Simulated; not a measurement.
`B/C(O)=C/C` and `C/C=C(\O)[SiH3]` differ in one atom or group.

PBE0-D4/def2-TZVP geometries, multiplicity 1. Each molecule was computed in one conformer, which needn't be the lowest.

```tsv
property	`B/C(O)=C/C`
size of the dipole moment (ωB97M-V/def2-TZVPP) / D	0.27
HOMO energy (PBE0/def2-TZVPP) / eV	-6.82
LUMO energy (PBE0/def2-TZVPP) / eV	-1.88
HOMO–LUMO gap (PBE/def2-TZVPP) / eV	2.92
size of the dipole moment (B3LYP/def2-TZVPP) / D	0.39
LUMO energy (PBE/def2-TZVPP) / eV	-2.79
```

Q: What does the change do to each property? (Estimate.)

A: Computed: 
```csv
property,`C/C=C(\O)[SiH3]`,shift
size of the dipole moment (ωB97M-V/def2-TZVPP) / D,0.62,0.35
HOMO energy (PBE0/def2-TZVPP) / eV,-6.56,0.26
LUMO energy (PBE0/def2-TZVPP) / eV,0.13,2.01
HOMO–LUMO gap (PBE/def2-TZVPP) / eV,4.64,1.72
size of the dipole moment (B3LYP/def2-TZVPP) / D,0.59,0.20
LUMO energy (PBE/def2-TZVPP) / eV,-0.76,2.03
```

With PBE0 the HOMO rises by 0.26 eV and the LUMO rises by 2.01 eV, so the gap widens by about 1.75 eV. PBE moves the HOMO by 0.31 eV and ωB97M-V by 0.21 eV. Dipoles are sizes alone; their direction can turn.

B3LYP here is the variant with VWN-RPA as its local correlation; programs differ in this.

Positive LUMOs are unbound, so they and the gaps depend on the basis.

Wall-clock times of runs on species here (12 to 13 atoms): PBE0-D4/def2-TZVPP single point (2 runs), 2.7 to 3.2 s each; wB97M-V/def2-TZVPP single point (2 runs), 11 to 12 s each; PBE0-D4/def2-TZVP relaxation (2 runs), 38 to 96 s each. They ran on 4 threads of Arm Neoverse V1. The hosts were shared with other jobs. The program was a development build.
